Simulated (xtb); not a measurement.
C3H10N, charge +1, triplet, geometry from GFN2-xTB of the parent state (a higher spin typed on purpose: for a closed-shell molecule this is an excited state); GFN1-xTB (xtb).

Input for xtb:
```
$ xtb mol.xyz --gfn 1 --chrg 1 --uhf 2 --json

# file mol.xyz
14

C     -0.39725636    -1.28515272     0.57940966
C      0.09548258     0.13341939     0.36938894
C     -0.99337004     1.06988112    -0.11711552
N      1.19105752     0.10155536    -0.67598328
H     -0.84469694    -1.68443903    -0.32777214
H      0.40505652    -1.94411756     0.90202263
H     -1.15853618    -1.29523998     1.35356128
H      0.54487941     0.51899422     1.28845147
H     -0.61198119     2.07383791    -0.28632852
H     -1.77502768     1.14029938     0.63322578
H     -1.44860097     0.70137169    -1.03339990
H      0.80054989    -0.25809640    -1.55779652
H      1.95847618    -0.51671124    -0.38424334
H      1.56334124     1.04432681    -0.84593620
```

What the program printed (banner, timings and long lists left out):

```
   ID    Z sym.   atoms
    1    6 C      1-3
    2    7 N      4
    3    1 H      5-14

           -------------------------------------------------
          |                Calculation Setup                |
           -------------------------------------------------

           -------------------------------------------------
          |                 G F N 1 - x T B                 |
           -------------------------------------------------

          ...................................................
          :                      SETUP                      :
          :.................................................:
          :  # basis functions                  36          :
          :  # atomic orbitals                  36          :
          :  # shells                           28          :
          :  # electrons                        26          :
          :  # halogen bonds                     0          :
          :  max. iterations                   250          :
          :  Hamiltonian                  GFN1-xTB          :
          :  restarted?                      false          :
          :  GBSA solvation                  false          :
          :  PC potential                    false          :
          :  electronic temp.          300.0000000     K    :
          :  accuracy                    1.0000000          :
          :  -> integral cutoff          0.2500000E+02      :
          :  -> integral neglect         0.1000000E-07      :
          :  -> SCF convergence          0.1000000E-05 Eh   :
          :  -> wf. convergence          0.2000000E-04 e    :
          :  Broyden damping             0.4000000          :
          :  net charge                          1          :
          :  unpaired electrons                  2          :
          ...................................................

 iter      E             dE          RMSdq      gap      omega  full diag
   1    -14.1890556 -0.141891E+02  0.660E+00    0.00       0.0  T
   2    -14.2983457 -0.109290E+00  0.420E+00    1.04       1.0  T
   3    -14.2388388  0.595069E-01  0.259E+00    0.04       1.0  T
   4    -14.3460533 -0.107214E+00  0.796E-01    0.36       1.0  T
   5    -14.3172713  0.287820E-01  0.123E+00    0.10       1.0  T
   6    -14.3641659 -0.468946E-01  0.325E-01    0.05       1.0  T
   7    -14.3594876  0.467831E-02  0.359E-01    0.13       1.0  T
   8    -14.3603481 -0.860448E-03  0.339E-01    0.02       1.0  T
   9    -14.3653066 -0.495849E-02  0.100E-01    0.06       1.0  T
  10    -14.3656386 -0.332002E-03  0.413E-02    0.05       1.0  T
  11    -14.3657060 -0.674259E-04  0.265E-02    0.05       1.0  T
  12    -14.3657469 -0.409243E-04  0.312E-03    0.05       8.6  T
  13    -14.3657467  0.246994E-06  0.342E-03    0.05       7.8  T
  14    -14.3657470 -0.317692E-06  0.145E-03    0.05      18.4  T
  15    -14.3657471 -0.103998E-06  0.153E-04    0.05     174.1  T
  16    -14.3657471  0.236888E-09  0.122E-04    0.05     218.8  T

   *** convergence criteria satisfied after 16 iterations ***

 transition dipole moment (au) for excitation:          13          14
     X       Y       Z
   0.0553  -0.0273  -0.1397  total (au/Debye):    0.153   0.388
 dE (eV)             :   10.076
 oscillator strength :  0.81400E-02

         :::::::::::::::::::::::::::::::::::::::::::::::::::::
         ::                     SUMMARY                     ::
         :::::::::::::::::::::::::::::::::::::::::::::::::::::
         :: total energy             -14.170586611756 Eh    ::
         :: gradient norm              0.081273501155 Eh/a0 ::
         :: HOMO-LUMO gap              0.049089812334 eV    ::
         ::.................................................::
         :: SCC energy               -14.365747097147 Eh    ::
         :: -> electrostatic           0.113650816399 Eh    ::
         :: repulsion energy           0.199341833497 Eh    ::
[...]
        11        1.9998           -0.7193955             -19.5757
        12        1.8657           -0.7128790             -19.3984
        13        1.1344           -0.7093390             -19.3021
        14        0.6907           -0.3390517              -9.2261 (HOMO)
        15        0.2506           -0.3372477              -9.1770 (LUMO)
        16        0.0587           -0.3356532              -9.1336
        17        0.0000           -0.3279252              -8.9233
        18                         -0.2823737              -7.6838
        19                         -0.2709808              -7.3738
        20                         -0.2696409              -7.3373
        21                         -0.2525021              -6.8709
        22                         -0.2463658              -6.7040
        23                         -0.2451684              -6.6714
        24                         -0.2347515              -6.3879
        25                         -0.1326596              -3.6099
       ...                                ...                  ...
        36                          0.4129599              11.2372
      -------------------------------------------------------------
                  HL-Gap            0.0018040 Eh            0.0491 eV
             Fermi-level           -0.5246985 Eh          -14.2778 eV

  Mulliken/CM5 charges         n(s)   n(p)   n(d)
     1C    -0.04054 -0.18741   1.054  2.986  0.000
     2C     0.15026  0.11930   1.093  2.756  0.000
     3C    -0.04054 -0.18741   1.054  2.986  0.000
     4N    -0.15231 -0.76061   1.479  3.673  0.000
     5H     0.10979  0.16459   0.890  0.000  0.000
     6H     0.10633  0.16070   0.894  0.000  0.000
     7H     0.07164  0.12467   0.928  0.000  0.000
     8H     0.13920  0.20552   0.861  0.000  0.000
     9H     0.10633  0.16070   0.894  0.000  0.000
    10H     0.07164  0.12467   0.928  0.000  0.000
    11H     0.10979  0.16459   0.890  0.000  0.000
    12H     0.10664  0.28766   0.893  0.000  0.000
    13H     0.13088  0.31152   0.869  0.000  0.000
    14H     0.13088  0.31152   0.869  0.000  0.000

Wiberg/Mayer (AO) data.
largest (>0.10) Wiberg bond orders for each atom

 ---------------------------------------------------------------------------
     #   Z sym  total        # sym  WBO       # sym  WBO       # sym  WBO
 ---------------------------------------------------------------------------
     1   6 C    3.833 --     2 C    1.011     7 H    0.962     6 H    0.906
                             5 H    0.817
     2   6 C    3.826 --     1 C    1.011     3 C    1.011     4 N    0.940
                             8 H    0.764
     3   6 C    3.833 --     2 C    1.011    10 H    0.962     9 H    0.906
                            11 H    0.817
     4   7 N    3.584 --     2 C    0.940    14 H    0.870    13 H    0.870
                            12 H    0.848
     5   1 H    0.955 --     1 C    0.817
     6   1 H    0.945 --     1 C    0.906
     7   1 H    1.011 --     1 C    0.962
     8   1 H    0.939 --     2 C    0.764
     9   1 H    0.945 --     3 C    0.906
    10   1 H    1.011 --     3 C    0.962
    11   1 H    0.955 --     3 C    0.817
    12   1 H    1.079 --     4 N    0.848
    13   1 H    1.063 --     4 N    0.870
    14   1 H    1.063 --     4 N    0.870
 ---------------------------------------------------------------------------

Topologies differ in total number of bonds
Writing topology from bond orders to xtbtopo.mol

 dipole moment from electron density (au)
     X       Y       Z
   0.2160   0.0906   0.1214  total (Debye):    0.670

           -------------------------------------------------
          | TOTAL ENERGY              -14.170586611756 Eh   |
          | GRADIENT NORM               0.081273501155 Eh/α |
          | HOMO-LUMO GAP               0.049089812334 eV   |
           -------------------------------------------------

normal termination of xtb
```
